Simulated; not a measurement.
Ar3+, configuration [Ne] 3s2 3p3. Calculated with a radial shooting solver on a logarithmic mesh with Libxc functionals: scalar-relativistic Kohn-Sham, r2SCAN, spin-unpolarised, spherical densities, finite nucleus; meta-GGA in the generalised Kohn-Sham scheme; Fermi nuclear charge, rms radius 3.4274 fm.

Radial electron density D(r) = 4 pi r^2 rho(r):

```
   r/bohr * D(r) (the largest magnitude, 21, reaches the edge; | marks zero)
 0.004485 | *
 0.005656 |  *
  0.00719 |    *
 0.009067 |       *
  0.01153 |          *
  0.01454 |               *
  0.01848 |                      *
   0.0233 |                             *
  0.02963 |                                      *
  0.03736 |                                              *
   0.0475 |                                                    *
   0.0599 |                                                      *
  0.07554 |                                                   *
  0.09603 |                                            *
   0.1211 |                                      *
    0.154 |                                     *
   0.1942 |                                           *
   0.2468 |                                                    *
   0.3113 |                                                      *
   0.3957 |                                             *
    0.499 |                            *
   0.6344 |              *
      0.8 |          *
    1.017 |           *
    1.283 |          *
    1.617 |       *
    2.056 |  *
    2.593 |*
    3.297 *
    4.157 *
```

D(r) has 3 maxima, at r = 0.0585, 0.292, 1.13 bohr, and minima at 0.141, 0.826 bohr, inside which lie 2.17, 10.40 electrons.

Timing: the calculation behind this needed 0.08 s of wall time on one thread (processor not recorded).
